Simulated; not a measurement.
W(OMe)F5 (CH₃F₅OW). The state is a singlet with charge 0. Geometry r2SCAN-D4/def2-SVP, basis def2-TZVP.

```
atom   x (Å)   y (Å)   z (Å)
  W1  -0.493   0.431   1.037
  O2   0.177   0.178  -0.652
  C3   0.760  -0.570  -1.681
  H4   1.755  -0.916  -1.356
  H5   0.860   0.062  -2.576
  H6   0.120  -1.438  -1.906
  F7  -1.122   0.471   2.788
  F8   1.018  -0.425   1.728
  F9  -2.016   1.327   0.458
 F10  -1.391  -1.201   0.882
 F11   0.332   2.080   1.278
```

```
run  HOMO (eV)  LUMO (eV)
  A      -8.86      -4.66
  B     -10.11      -4.10
  C      -9.07      -4.49
  D     -13.07      -1.55
  E     -10.34      -3.86
  F      -8.66      -4.41
```

In the def2 sets W takes a core potential; there is no spin–orbit coupling. LC-ωPBE has ω = 0.4 bohr⁻¹. B3LYP takes the VWN-RPA correlation.

The runs used B3LYP, LC-ωPBE, LDA (SPW92), PBE, PBE0, r2SCAN. Estimate which is which.

A LDA (SPW92) (0 % exact exchange); B B3LYP (20 % exact exchange); C r2SCAN (0 % exact exchange); D LC-ωPBE (range-separated); E PBE0 (25 % exact exchange); F PBE (0 % exact exchange). Exact exchange lowers occupied and raises empty levels; among semilocal functionals meta-GGAs tend to open the gap a little, and such runs are hard to tell apart. The gap grows from 4.20 eV (LDA (SPW92)) to 11.52 eV (LC-ωPBE).

Cost: 6 timed runs behind this (inputs of 11 atoms) took 2.5 to 3.9 s of wall time each (median 2.9 s), on one NVIDIA H100 GPU, with 2 threads of AMD EPYC 7R13. For example: r2SCAN-D4/def2-TZVP single point, 2.8 s; LC-wPBE/def2-TZVP single point, 3.4 s. Each time covers all that its run computed. The hosts and some GPUs were shared, so the times are rough. The program was a development build.
